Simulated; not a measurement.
Basis sets compared for CrCl porphine (C₂₀H₁₂ClCrN₄). Total charge 0; quartet. Geometry PBE-D4/def2-SVP. The program on 2 threads of AMD EPYC 7R13 on a shared host and a share (18 GiB) of an NVIDIA H100 80GB HBM3; times are rough, and most runs start from earlier orbitals.

Cartesian coordinates in Å:
```
C 0.947 3.444 -2.391
C 1.048 4.009 -1.144
C 0.733 2.969 -0.190
C 0.730 3.142 1.196
C 0.420 2.157 2.135
C 0.414 2.363 3.566
C 0.069 1.164 4.137
C -0.134 0.230 3.053
C -0.493 -1.109 3.219
C -0.705 -2.026 2.188
C -1.087 -3.407 2.385
C -1.188 -3.971 1.138
C -0.867 -2.933 0.184
C -0.851 -3.110 -1.201
C -0.553 -2.121 -2.141
C -0.553 -2.326 -3.572
C -0.208 -1.127 -4.143
C 0.002 -0.194 -3.058
C 0.374 1.141 -3.224
C 0.572 2.062 -2.193
N 0.434 1.791 -0.846
N -0.224 -0.813 -1.844
N -0.586 -1.750 0.840
N 0.073 0.854 1.837
H 1.109 3.914 -3.369
H 1.310 5.040 -0.880
H 0.991 4.139 1.579
H 0.645 3.314 4.061
H -0.043 0.920 5.200
H -0.622 -1.471 4.249
H -1.256 -3.874 3.363
H -1.458 -5.000 0.874
H -1.095 -4.111 -1.583
H -0.792 -3.275 -4.067
H -0.102 -0.881 -5.206
H 0.521 1.499 -4.253
Cr 0.156 -0.042 0.006
Cl 2.275 -0.610 0.093
```

Single mean-field runs in def2-SVP, def2-TZVP are fitted with def2-universal-jkfit.

Binding counts from free atoms (C triplet, N quartet, H doublet, Cr septet, Cl doublet) in the same basis, without a counterpoise term.

| level | functions | energy (Eh) | HOMO (eV) | LUMO (eV) | binding per atom (eV) | wall time |
| --- | --- | --- | --- | --- | --- | --- |
| PBE-D4/def2-SVP | 445 | -2490.7147 | -4.68 | -3.21 | 5.73 | 7.5 s |
| PBE0-D4/def2-SVP | 445 | -2490.7971 | -5.85 | -2.70 | 5.55 | 9.6 s |

**Question.** Estimate the rows for PBE-D4/def2-TZVP, PBE0-D4/def2-TZVP (with forces).

**Answer.** 
| level | functions | energy (Eh) | HOMO (eV) | LUMO (eV) | binding per atom (eV) | wall time |
| --- | --- | --- | --- | --- | --- | --- |
| PBE-D4/def2-TZVP | 898 | -2492.0571 | -4.76 | -3.29 | 5.63 | 16 s |
| PBE0-D4/def2-TZVP (with forces) | 898 | -2492.1311 | -5.86 | -2.75 | 5.45 | 16 s |
